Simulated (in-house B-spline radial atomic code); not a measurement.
One electron outside the [He] 2s2 2p6 core: Ac78+

Computed with an all-electron radial atomic-structure program (B-spline basis), no-pair Dirac-Coulomb Hamiltonian, finite nucleus. Rungs: frozen-core Dirac-Hartree-Fock (DHF); Brueckner orbitals from the second-order correlation potential; the same with the Coulomb interaction screened by the core and the hole-particle interaction summed; Breit and QED terms from differences of relaxed Dirac-Fock atoms, where computed. Partial waves beyond l = 6 are extrapolated. The tables show a selection of states; those near core-excited levels, with erratic corrections or far from their DHF start are never shown.

Command:
```bash
python run_mb.py task.json out
```
Settings (nuclear radius in fm, box in bohr, cutoff in hartree):
```
basis_form          2
Z                   89
core_configuration  [He] 2s2 2p6
rms_radius          5.66974
mass_number         227
speed_of_light      137.036
box_radius          2.673
lmax                6
intervals           56
virtual_cutoff      15842.0
```

Time taken, with all properties: 16 s on 1 thread of Intel(R) Xeon(R) 6975P-C, on a shared host.

Removal energies (eV):

```json
{"state": "3s1/2", "DHF": "11220.9", "second order": "11222", "screened": "11222", "Breit + QED": "-23.1", "final": "11198.9"}
{"state": "3p1/2", "DHF": "11003.4", "second order": "11004.8", "screened": "11004.8", "Breit + QED": "-22.2", "final": "10982.6"}
{"state": "3p3/2", "DHF": "10081.5", "second order": "10082.6", "screened": "10082.6", "Breit + QED": "-12.1", "final": "10070.5"}
{"state": "3d3/2", "DHF": "9842.43", "second order": "9843.81", "screened": "9843.81", "Breit + QED": "-8.8", "final": "9835.01"}
{"state": "3d5/2", "DHF": "9640.43", "second order": "9641.54", "screened": "9641.54", "Breit + QED": "-4.61", "final": "9636.93"}
{"state": "4s1/2", "DHF": "6067.84", "second order": "6068.32", "screened": "6068.31", "Breit + QED": "-9.06", "final": "6059.25"}
{"state": "4p1/2", "DHF": "5978.66", "second order": "5979.27", "screened": "5979.27", "Breit + QED": "-8.66", "final": "5970.61"}
{"state": "4p3/2", "DHF": "5601.38", "second order": "5601.87", "screened": "5601.86", "Breit + QED": "-4.86", "final": "5597"}
{"state": "4d3/2", "DHF": "5510.48", "second order": "5510.98", "screened": "5510.98", "Breit + QED": "-3.31", "final": "5507.67"}
{"state": "4d5/2", "DHF": "5423.45", "second order": "5423.85", "screened": "5423.85", "Breit + QED": "-1.72", "final": "5422.13"}
{"state": "4f5/2", "DHF": "5377.41", "second order": "5377.76", "screened": "5377.76", "Breit + QED": "-", "final": "-"}
{"state": "4f7/2", "DHF": "5339.45", "second order": "5339.77", "screened": "5339.77", "Breit + QED": "-", "final": "-"}
{"state": "5s1/2", "DHF": "3788.04", "second order": "3788.26", "screened": "3788.26", "Breit + QED": "-", "final": "-"}
{"state": "5p1/2", "DHF": "3743.55", "second order": "3743.83", "screened": "3743.82", "Breit + QED": "-", "final": "-"}
{"state": "5p3/2", "DHF": "3554.26", "second order": "3554.5", "screened": "3554.49", "Breit + QED": "-", "final": "-"}
{"state": "5d3/2", "DHF": "3509.76", "second order": "3509.98", "screened": "3509.98", "Breit + QED": "-", "final": "-"}
{"state": "5d5/2", "DHF": "3464.99", "second order": "?", "screened": "?", "Breit + QED": "?", "final": "?"}
{"state": "5f5/2", "DHF": "3442.16", "second order": "3442.35", "screened": "3442.35", "Breit + QED": "-", "final": "-"}
{"state": "5f7/2", "DHF": "3422.58", "second order": "?", "screened": "?", "Breit + QED": "?", "final": "?"}
{"state": "5g7/2", "DHF": "3419.46", "second order": "3419.52", "screened": "3419.52", "Breit + QED": "-", "final": "-"}
{"state": "5g9/2", "DHF": "3408", "second order": "3408.06", "screened": "3408.06", "Breit + QED": "-", "final": "-"}
```

Q: What does correlation do to 5d5/2?

A: It adds 0.1801 eV to the removal energy in second order and 0.1786 eV with screening, giving 3465.17 eV before Breit and QED terms, which weren't computed for this state.

Q: What does correlation do to 5f7/2?

A: It adds 0.1681 eV to the removal energy in second order and 0.1688 eV with screening, giving 3422.75 eV before Breit and QED terms, which weren't computed for this state.

Q: How does the lowest state compare with the NIST ionisation energy?

A: 3s1/2 is bound by 11198.9 eV, without recoil; NIST lists 11200 ± 120 eV (tabulated theory), a difference of -1.1 eV.

Electric-dipole lines from 3s1/2 (reduced matrix elements in atomic units, length form, static core polarisation, sign of DHF taken positive):

```csv
upper,DHF,+ core polarisation,+ Brueckner,λ (nm),A (s⁻¹)
3p1/2,0.1105,0.1098,0.1098,5.7329,6.48e+10
3p3/2,0.1661,0.1651,0.1651,1.0987,1.04e+13
```

Q: What radiative lifetime does 3d3/2 get from its electric-dipole decays?

A: The rates to lower computed states sum to 7.78e+12 s⁻¹, a lifetime of 0.000129 ns.

Magnetic hyperfine constants per unit nuclear g factor (MHz, nucleus as a uniformly magnetised ball; they apply to isotopes with nuclear spin):

| state | DHF | + core polarisation | + Brueckner |
| --- | --- | --- | --- |
| 3s1/2 | 1.551e+07 | 1.579e+07 | 1.58e+07 |
| 3p1/2 | 5.43e+06 | 5.53e+06 | 5.533e+06 |
| 3p3/2 | 428100 | 422800 | 423000 |
| 4s1/2 | 6.255e+06 | 6.358e+06 | 6.36e+06 |
| 4p1/2 | 2.23e+06 | 2.265e+06 | 2.266e+06 |
| 4p3/2 | 179700 | 176500 | 176600 |
